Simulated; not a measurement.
Computed with an electronic-structure code on PBE0-D4/def2-TZVP structures; ΔE is electronic, products minus reactants. CCSD(T)/CBS adds triple-zeta CCSD(T) − MP2 to the extrapolated MP2 energy (def2 sets, frozen cores). DFT in def2-TZVPP. B3LYP here is the variant with VWN-RPA as its local correlation; programs differ in this. HSE06 is defined as in plane-wave codes. For Se outer-core shells are correlated without core-valence functions, which leaves a few kJ/mol of doubt a bond. Scalar relativity is left out up to krypton. Each species was taken in one conformer, which may not be the lowest.

Reaction (substitution at a C–Si bond): `C#C[SiH2]S` + `[SiH3][SeH]` → `C#C[Se][SiH3]` + `[SiH3]S`

```
             level  ΔE (kcal/mol)  difference from CCSD(T)/CBS
       LDA (SPW92)           15.5                         -2.6
            PBE-D4           15.5                         -2.6
           BLYP-D4           16.1                         -2.0
         r2SCAN-D4           17.5                         -0.6
            B97M-V           17.9                         -0.2
           PBE0-D4           16.5                         -1.6
          B3LYP-D4           16.8                         -1.3
        r2SCANh-D4           17.6                         -0.5
        r2SCAN0-D4           17.7                         -0.4
          HSE06-D4           16.5                         -1.6
          BHLYP-D4           17.8                         -0.3
      CAM-B3LYP-D4           17.4                         -0.7
           ωB97X-V           17.0                         -1.1
           ωB97M-V           17.7                         -0.4
            B2PLYP           17.2                         -0.9
          PBE-QIDH           17.0                         -1.1
               PBE           15.7                         -2.4
            revPBE           15.8                         -2.3
              BLYP           16.5                         -1.6
            r2SCAN           17.5                         -0.6
              PBE0           16.7                         -1.4
             B3LYP           17.2                         -0.9
           r2SCANh           17.6                         -0.5
           r2SCAN0           17.8                         -0.3
             HSE06           16.6                         -1.5
             BHLYP           18.2                          0.1
         CAM-B3LYP           17.6                         -0.5
           LC-ωPBE           16.9                         -1.2
RPA@PBE/def2-TZVPP           16.6                         -1.5
       HF/def2-SVP           19.2                          1.1
      MP2/def2-SVP           17.1                         -1.0
     CCSD/def2-SVP           17.7                         -0.4
  CCSD(T)/def2-SVP           17.3                         -0.8
     HF/def2-TZVPP           19.3                          1.2
SCS-MP2/def2-TZVPP           16.6                         -1.5
   CCSD/def2-TZVPP           17.6                         -0.5
CCSD(T)/def2-TZVPP           17.1                         -1.0
     HF/def2-QZVPP           19.3                          1.2
    MP2/def2-QZVPP           17.0                         -1.1
SCS-MP2/def2-QZVPP           17.2                         -0.9
       CCSD(T)/CBS           18.1                            0
```

Problem. What do rigid-rotor, harmonic-oscillator terms from PBE0-D4/def2-TZVP frequencies (298.15 K, 1 bar) make of the CCSD(T)/CBS value? (Best estimate.)

Solution. The calculation gave: ΔZPE = 0.0 kcal/mol, ΔH = +18.0 kcal/mol, ΔS = -3 J/(mol·K), ΔG = +18.2 kcal/mol.

Largest T1 diagnostic among the species: 0.012.

From PBE to PBE0 (25 % exact exchange), in def2-TZVPP and without D4, ΔE moves by +0.9 kcal/mol. Leaving LDA and LC-ωPBE aside and taking each functional with its dispersion term where it has one, the values, not all of them listed here, spread over 2.5 kcal/mol, from revPBE-D4 to B97M-V.

CCSD(T)/CBS has its own doubt, a few kJ/mol and more with outer-core shells, so smaller differences from it don't rank the levels.

Wall times of runs on species here (6 to 8 atoms): revPBE-D4/def2-TZVPP single point (4 runs), 0.9 to 2.3 s each; PBE-D4/def2-TZVPP single point (4 runs), 1.1 to 3.1 s each; LC-wPBE/def2-TZVPP single point (2 runs), 3 s each; r2SCANh-D4/def2-TZVPP single point (4 runs), 2.1 to 6.5 s each; wB97M-V/def2-TZVPP single point (4 runs), 4.6 to 14 s each; PBE0-D4/def2-TZVP vibrational analysis (4 runs), 28 s to 2.3 min each. They ran on 2 threads of Arm Neoverse V1 or Arm Neoverse V2 (where recorded). Some hosts were shared, and the program was a development build.
